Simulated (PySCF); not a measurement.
BrZn, charge +1, singlet, geometry from GFN2-xTB of the parent state (such geometries of metal compounds can be far from the true shape) (a state made from the parent by changing its charge); B3LYP/STO-3G run with PySCF.

The PySCF input:
```python
from pyscf import gto, scf, dft

mol = gto.M(
    atom='''
Zn   -0.00000000   -0.00000000   -1.31529867
Br    0.00000000    0.00000000    1.12739886
''',
    basis='sto-3g',
    charge=1,
    verbose=4,
)

mf = dft.RKS(mol)
mf.xc = 'b3lyp'
mf.kernel()
mf.analyze()
```

### Question
Predict the main parts of the log of this PySCF run.

### Answer

```
PySCF version 2.14.0

[INPUT] verbose = 4
[INPUT] num. atoms = 2
[INPUT] num. electrons = 64
[INPUT] charge = 1
[INPUT] spin (= nelec alpha-beta = 2S) = 0
[INPUT] symmetry False subgroup None
[INPUT] Mole.unit = angstrom
[INPUT] Symbol           X                Y                Z      unit          X                Y                Z       unit  Magmom
[...]
nuclear repulsion = 227.468225042992
number of shells = 16
number of NR pGTOs = 108
number of NR cGTOs = 36
basis = sto-3g
ecp = {}

******** <class 'pyscf.dft.rks.RKS'> ********
method = RKS
initial guess = minao
damping factor = 0
level_shift factor = 0
DIIS = <class 'pyscf.scf.diis.CDIIS'>
diis_start_cycle = 1
diis_space = 8
diis_damp = 0
SCF conv_tol = 1e-09
SCF conv_tol_grad = None
SCF max_cycles = 50
direct_scf = True
direct_scf_tol = 1e-13
XC library pyscf.dft.libxc version 7.1.2
    S. Lehtola, C. Steigemann, M. J. T. Oliveira, and M. A. L. Marques,  SoftwareX 7, 1–5 (2018)
XC functionals = b3lyp
    P. J. Stephens, F. J. Devlin, C. F. Chabalowski, and M. J. Frisch,  J. Phys. Chem. 98, 11623 (1994)
radial grids:
    Treutler-Ahlrichs [JCP 102, 346 (1995); DOI:10.1063/1.469408] (M4) radial grids

becke partition: Becke, JCP 88, 2547 (1988); DOI:10.1063/1.454033
pruning grids: <function nwchem_prune>
grids dens level: 3
symmetrized grids: False
atomic radii adjust function: <function treutler_atomic_radii_adjust>
small_rho_cutoff = 0
Set gradient conv threshold to 3.16228e-05
Initial guess from minao.
tot grids = 41064
init E= -4299.04085139009

WARN: HOMO -0.121363778571703 == LUMO -0.121363778571686

cycle= 1 E= -4289.97951466194  delta_E= 9.06  |g|= 2.21  |ddm|=  6.1
[...]
cycle= 2 E= -4291.99247705452  delta_E= -2.01  |g|= 1.64  |ddm|= 6.61
[...]
cycle= 3 E= -4303.13193376244  delta_E= -11.1  |g|= 0.954  |ddm|=  6.6
[...]
cycle= 4 E= -4289.50724617136  delta_E= 13.6  |g|= 0.898  |ddm|= 6.62
[...]
cycle= 5 E= -4292.55950470191  delta_E= -3.05  |g|=  2.2  |ddm|= 6.82
[...]
cycle= 6 E= -4294.64394367894  delta_E= -2.08  |g|= 2.88  |ddm|= 1.47
[...]
cycle= 7 E= -4298.30999209579  delta_E= -3.67  |g|= 1.98  |ddm|= 3.66
[...]
cycle= 8 E= -4298.85164381495  delta_E= -0.542  |g|= 2.17  |ddm|= 0.57
[...]
cycle= 9 E= -4298.85183705427  delta_E= -0.000193  |g|= 2.17  |ddm|= 0.0014
[...]
cycle= 10 E= -4303.68608138898  delta_E= -4.83  |g|= 0.603  |ddm|= 5.56
[...]
cycle= 11 E= -4304.23259988075  delta_E= -0.547  |g|= 0.379  |ddm|=  2.6
[...]
cycle= 12 E= -4304.17580078806  delta_E= 0.0568  |g|= 0.462  |ddm|= 0.527
[...]
cycle= 13 E= -4304.29115494312  delta_E= -0.115  |g|= 0.298  |ddm|= 0.748
[...]
cycle= 14 E= -4304.2824919405  delta_E= 0.00866  |g|= 0.328  |ddm|= 0.456
[...]
cycle= 15 E= -4304.3481103992  delta_E= -0.0656  |g|= 0.0864  |ddm|= 0.709
[...]
cycle= 16 E= -4304.35534377767  delta_E= -0.00723  |g|= 0.0672  |ddm|= 0.541
[...]
cycle= 17 E= -4304.35841493283  delta_E= -0.00307  |g|= 0.0321  |ddm|= 0.23
[...]
cycle= 18 E= -4304.35917424085  delta_E= -0.000759  |g|= 0.0232  |ddm|= 0.217
[...]
cycle= 19 E= -4304.35940616687  delta_E= -0.000232  |g|= 0.00338  |ddm|= 0.059
[...]
cycle= 20 E= -4304.35946344038  delta_E= -5.73e-05  |g|= 0.00118  |ddm|= 0.0653
[...]
cycle= 21 E= -4304.35946373116  delta_E= -2.91e-07  |g|= 0.000694  |ddm|= 0.00372
[...]
cycle= 22 E= -4304.3594640041  delta_E= -2.73e-07  |g|= 6.09e-05  |ddm|= 0.00244
[...]
cycle= 23 E= -4304.35946400643  delta_E= -2.32e-09  |g|= 1.26e-05  |ddm|= 0.000217
[...]
cycle= 24 E= -4304.35946400656  delta_E= -1.36e-10  |g|= 2.8e-06  |ddm|= 9.61e-05
[...]
Extra cycle  E= -4304.3594640065  delta_E= 5.91e-11  |g|= 1.13e-05  |ddm|= 2.66e-05
converged SCF energy = -4304.3594640065
**** SCF Summaries ****
Total Energy =                       -4304.359464006503913
Nuclear Repulsion Energy =             227.468225042991747
One-electron Energy =                -6447.549985494479188
Two-electron Energy =                 1915.722296444984067
Two-electron Coulomb Energy =         2078.211213512534414
DFT Exchange-Correlation Energy =     -162.488917067550261
HOMO-LUMO gap [eV] =                     2.249804939852997
**** MO energy ****
[...]
 ** Mulliken pop on meta-lowdin orthogonal AOs  **
 ** Mulliken pop  **
[...]
 ** Mulliken atomic charges  **
charge of    0Zn =      1.17974
charge of    1Br =     -0.17974

WARN: System has nonzero charge 1; the dipole moment is origin-dependent.
Location of origin: [0. 0. 0.]

Dipole moment(X, Y, Z, Debye): -0.00000,  0.00000, -5.05649
```
